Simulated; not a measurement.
The numbers below are computed, except where a source is named.
Task: These are the eigenvalues of the occupied orbitals of an atom or ion with whole-number occupations (eV). Code: a radial shooting solver on a logarithmic mesh with Libxc functionals. Model: Dirac Kohn-Sham, PBE, spin-unpolarised, spherical densities, finite nucleus; Fermi nuclear charge, rms radius of each element as measured or else 0.836 A^(1/3) + 0.57 fm.

| orbital | eigenvalue |
|---|---|
| 1s1/2 | -146595.2 |
| 2s1/2 | -29071.29 |
| 2p1/2 | -28198.46 |
| 2p3/2 | -22039.80 |
| 3s1/2 | -8154.620 |
| 3p1/2 | -7745.386 |
| 3p3/2 | -6289.405 |
| 3d3/2 | -5646.591 |
| 3d5/2 | -5368.816 |
| 4s1/2 | -2763.350 |
| 4p1/2 | -2571.382 |
| 4p3/2 | -2169.318 |
| 4d3/2 | -1866.745 |
| 4d5/2 | -1795.137 |
| 4f5/2 | -1398.067 |
| 4f7/2 | -1377.706 |
| 5s1/2 | -1202.833 |
| 5p1/2 | -1119.365 |
| 5p3/2 | -997.5764 |
| 5d3/2 | -869.2956 |
| 5d5/2 | -848.1664 |

Which element is it, and in what charge state? The configuration may be excited. Open shells, if any, are shared by 2j + 1.

Result: Z = 101, mendelevium, charge +29: Md29+ in [Xe] 4f14 5d4. The list shows which subshells hold electrons but not how many an open one holds; the 1s level, -5387.3 hartree, gives Z - s = 103.8 by -(Z - s)^2/2, which with screening and relativity narrows Z to a few neighbours, and the depths of the outer levels then fix element, charge and occupations together.

The calculation behind this took 0.14 s on one thread (processor not recorded).
